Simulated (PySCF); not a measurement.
How PBE and PBE0 compare on the dipole moment of molecules with a metal or metalloid centre.

Values in D, from PySCF. Where two bases are given, the first is that of PBE. PBE0 is a level with its own limits.

| system | basis | PBE | PBE0 | PBE − PBE0 |
|---|---|---|---|---|
| Si(CF3)2(F)2 singlet | def2-TZVP | 0.15 | 0.23 | -0.08 |
| CB(C)O[Si](C)(C)O singlet | def2-SVP | 0.71 | 0.73 | -0.02 |
| Si(OMe)(SiH3) singlet | def2-TZVP | 1.92 | 1.84 | 0.08 |
| Si(Br)(NH2)3 singlet | def2-TZVP | 1.48 | 1.45 | 0.03 |
| F[SiH2]C[SiH2]F singlet | def2-TZVP | 0.71 | 0.86 | -0.15 |
| Mg(Br)2 singlet | def2-TZVP | 0.00 | 0.00 | 0.00 |
| F[Si](F)(F)/C=C/[SiH2]Cl singlet | def2-TZVP | 1.84 | 1.99 | -0.15 |
| Zn(tBu)(OH) singlet | def2-TZVP | 1.67 | 2.09 | -0.42 |
| Zn(Cl)(Et) singlet | def2-TZVP | 2.70 | 2.70 | -0.01 |
| Sn(F)(Br)2(Et) singlet | def2-TZVP | 3.89 | 3.98 | -0.09 |
| Zn(iPr)(GeH3) singlet | def2-TZVP | 1.98 | 1.97 | 0.01 |
| Ta(Cl)5 singlet | def2-TZVP | 0.00 | 0.00 | 0.00 |
| Al(Me)2(OH) singlet | def2-TZVP | 0.60 | 0.58 | 0.02 |
| B(H)3(CO) singlet | def2-TZVP | 1.25 | 1.37 | -0.11 |
| Ge(Cl)2(SeH)2 singlet | def2-TZVP | 2.15 | 2.25 | -0.11 |
| Si(Br)(Me)3 singlet | def2-TZVP | 2.35 | 2.43 | -0.08 |
| Si(Me)2(Vi)(NH2) singlet | def2-SVP | 1.06 | 1.05 | 0.01 |
| In(CF3)(H)2 singlet | def2-TZVP | 2.11 | 2.40 | -0.29 |
| Bi(H)(Cl)2 singlet | def2-TZVP | 3.74 | 3.98 | -0.24 |
| C[SiH2]CC[SiH](F)F singlet | def2-SVP | 2.55 | 2.74 | -0.19 |
| Te(F)4 singlet | def2-TZVP | 3.32 | 3.53 | -0.21 |
| In(Me)3 singlet | def2-TZVP | 0.00 | 0.00 | 0.00 |
| Ge(Br)2(Me)(Et) singlet | def2-TZVP | 3.08 | 3.16 | -0.08 |
| Zn(Et)(iPr) singlet | def2-SVP | 0.73 | 0.96 | -0.23 |

The mean difference from PBE0 is -0.10 D (median -0.08) and the mean absolute one 0.11 D (median 0.08); PBE lies above in 6 and below in 18 of 24 cases. It is closest for Mg(Br)2 singlet (0.00), In(Me)3 singlet (0.00), Ta(Cl)5 singlet (0.00) and furthest off for Zn(tBu)(OH) singlet (-0.42), In(CF3)(H)2 singlet (-0.29), Bi(H)(Cl)2 singlet (-0.24).
